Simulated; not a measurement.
Reactions of `B[SiH](Cl)Br`.

Program: an electronic-structure code. Geometries: PBE0-D4/def2-TZVP. ΔE: electronic, gas phase. CBS: MP2 limit from def2 TZ/QZ plus the TZ coupled-cluster correction, frozen cores. This one scheme is used for every species. def2 core potentials past Kr. For Br, I outer-core shells are correlated without core-valence functions, which leaves a few kJ/mol of doubt a bond. Scalar relativity is left out up to krypton. Each species was taken in one conformer, which may not be the lowest. Close contacts that the SMILES don't draw, and that count in the energies: Br···B 2.50 Å in `B[SiH](Cl)Br`; Cl···B 2.18 Å in `B[SiH](N)Cl`; Br···B 2.66 Å in `B[SiH](F)Br`.

```json
{"reaction": "`B[SiH](Cl)Br` + `N=CI` → `B[SiH2]Cl` + `N=C(Br)I`", "CCSD(T)/def2-SVP (kJ/mol)": "132", "CCSD(T)/CBS(def2) (kJ/mol)": "140"}
{"reaction": "`B[SiH](Cl)Br` + NH₃ → `B[SiH](N)Cl` + HBr", "CCSD(T)/def2-SVP (kJ/mol)": "25", "CCSD(T)/CBS(def2) (kJ/mol)": "41"}
{"reaction": "`B[SiH](Cl)Br` + CH₄ → `C[SiH](Cl)Br` + BH₃", "CCSD(T)/def2-SVP (kJ/mol)": "-18", "CCSD(T)/CBS(def2) (kJ/mol)": "-23"}
{"reaction": "`B[SiH](Cl)Br` + CH₄ → `B[SiH](C)Cl` + HBr", "CCSD(T)/def2-SVP (kJ/mol)": "89", "CCSD(T)/CBS(def2) (kJ/mol)": "98"}
{"reaction": "`B[SiH](Cl)Br` + H–F → `B[SiH](F)Br` + HCl", "CCSD(T)/def2-SVP (kJ/mol)": "-39", "CCSD(T)/CBS(def2) (kJ/mol)": "-35"}
{"reaction": "`B[SiH](Cl)Br` + HCl → `BCl` + `Cl[SiH2]Br`", "CCSD(T)/def2-SVP (kJ/mol)": "-131", "CCSD(T)/CBS(def2) (kJ/mol)": "-116"}
{"reaction": "`B[SiH](Cl)Br` → `Cl[SiH2]BBr`", "CCSD(T)/def2-SVP (kJ/mol)": "-17", "CCSD(T)/CBS(def2) (kJ/mol)": "0"}
{"reaction": "`B[SiH](Cl)Br` + H₂ → `B[SiH2]Br` + HCl", "CCSD(T)/def2-SVP (kJ/mol)": "57", "CCSD(T)/CBS(def2) (kJ/mol)": "77"}
{"reaction": "`B[SiH](Cl)Br` + NH₃ → `N[SiH](Cl)Br` + BH₃", "CCSD(T)/def2-SVP (kJ/mol)": "-78", "CCSD(T)/CBS(def2) (kJ/mol)": "-80"}
{"reaction": "`B[SiH](Cl)Br` → `BCl` + `[SiH]Br`", "CCSD(T)/def2-SVP (kJ/mol)": "130", "CCSD(T)/CBS(def2) (kJ/mol)": "170"}
```

Largest T1 diagnostic: 0.012, for `BCl`.

Wall-clock times of runs on species here (2 to 10 atoms): CCSD(T)/def2-SVP single point (21 runs), 0.1 to 6.5 s each; PBE0-D4/def2-TZVP relaxation (21 runs), 0.15 to 86 s each; PBE0-D4/def2-TZVP vibrational analysis (21 runs), 0.15 s to 2.7 min each. They ran on 2 to 4 threads of various AMD EPYC, Arm Neoverse and Intel Xeon processors (where recorded). Some hosts were shared, so the times are rough. The program was a development build.
